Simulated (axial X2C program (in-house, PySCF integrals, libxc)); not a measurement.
PaOH⁺: the levels of the configuration f1 s2 d(πδ)0

Calculated with an in-house all-electron X2C program for linear molecules (integrals from PySCF): two-component X2C with atomic mean-field Coulomb and Gaunt terms, basis Pa dyall-v3z, O dyall-v3z, H dyall-v3z (cores contracted in-house). Orbitals come from Hartree–Fock averaged over the configuration Pa f1 s2 d(πδ)0; CI then distributes these electrons over the f, s, d(πδ) shells of Pa.

Pa–O–H held linear, bonds 1.956 and 0.950 Å (the second held) (near the minimum of the configuration average).

Active spinors (ω > 0):

```json
{"shell": "f", "ω": "1/2", "ε (eV)": "-2.61", "character": "92% Pa f, 6% Pa d"}
{"shell": "f", "ω": "3/2", "ε (eV)": "-2.47", "character": "97% Pa f"}
{"shell": "f", "ω": "5/2", "ε (eV)": "-2.38", "character": "100% Pa f"}
{"shell": "f", "ω": "1/2", "ε (eV)": "-2.14", "character": "91% Pa f, 7% Pa d"}
{"shell": "f", "ω": "3/2", "ε (eV)": "-2.02", "character": "95% Pa f, 4% Pa d"}
{"shell": "f", "ω": "5/2", "ε (eV)": "-1.92", "character": "99% Pa f"}
{"shell": "f", "ω": "7/2", "ε (eV)": "-1.87", "character": "100% Pa f"}
{"shell": "d(πδ)", "ω": "3/2", "ε (eV)": "-3.90", "character": "99% Pa d"}
{"shell": "d(πδ)", "ω": "5/2", "ε (eV)": "-3.65", "character": "99% Pa d"}
{"shell": "d(πδ)", "ω": "1/2", "ε (eV)": "-2.80", "character": "72% Pa d, 15% Pa p, 5% Pa f"}
{"shell": "d(πδ)", "ω": "3/2", "ε (eV)": "-2.29", "character": "76% Pa d, 8% Pa p, 6% Pa f"}
```

Filled shells are left out: they mix freely with the closed shells.

Lowest levels of this model:

```json
{"Ω": "5/2", "energy (cm⁻¹)": "0", "g∥": "4.30", "configuration": "98% f1 s2"}
{"Ω": "3/2", "energy (cm⁻¹)": "50", "g∥": "2.44", "configuration": "98% f1 s2"}
{"Ω": "1/2", "energy (cm⁻¹)": "673", "g∥": "0.87", "configuration": "98% f1 s2"}
{"Ω": "5/2", "energy (cm⁻¹)": "4986", "g∥": "5.70", "configuration": "98% f1 s2"}
{"Ω": "7/2", "energy (cm⁻¹)": "5132", "g∥": "8.00", "configuration": "97% f1 s2"}
{"Ω": "3/2", "energy (cm⁻¹)": "5685", "g∥": "3.56", "configuration": "98% f1 s2"}
{"Ω": "1/2", "energy (cm⁻¹)": "5899", "g∥": "1.14", "configuration": "98% f1 s2"}
```

g∥ is the magnitude of 2⟨Lz + ge Sz⟩ for the +Ω component.

(1) From Ω and g∥ of the lowest level, whose 2⟨Lz + ge Sz⟩ is positive, find ⟨Sz⟩ and ⟨Lz⟩ (ge = 2.0023).

Occupations of the active spinors in the lowest level by ω, shell by shell in order of energy: -7/2: 0.00; -5/2: 0.00 0.00 0.00; -3/2: 0.00 0.00 0.01 0.00; -1/2: 0.00 0.00 0.99 0.00; 1/2: 0.00 0.00 0.98 0.00; 3/2: 0.00 0.00 0.01 0.00; 5/2: 0.99 0.00 0.01; 7/2: 0.00. The leading determinant has weight 0.98 among 190.

This point took 2.5 s on 1 thread of Arm Neoverse V2, with other jobs on the host.

Dynamic correlation is missing, so gaps between terms are too wide and other configurations may lie lower; the lowest level listed is that of this model, not necessarily the ground state. At most 4 roots were kept for each Ω > 0 (twice that for Ω = 0) within 2.2 eV of the lowest, so higher up levels can be missing between those listed; levels with Ω > 0 are doubly degenerate and listed once, Ω = 0 levels singly. States that fill the shells left empty in the average are placed too high. The molecule was held linear; bending was not examined.

## Answers

(1) Ω = ⟨Lz⟩ + ⟨Sz⟩ = 5/2 and ⟨Lz⟩ + ge⟨Sz⟩ = 2.150, so ⟨Sz⟩ = -0.35 and ⟨Lz⟩ = 2.85.
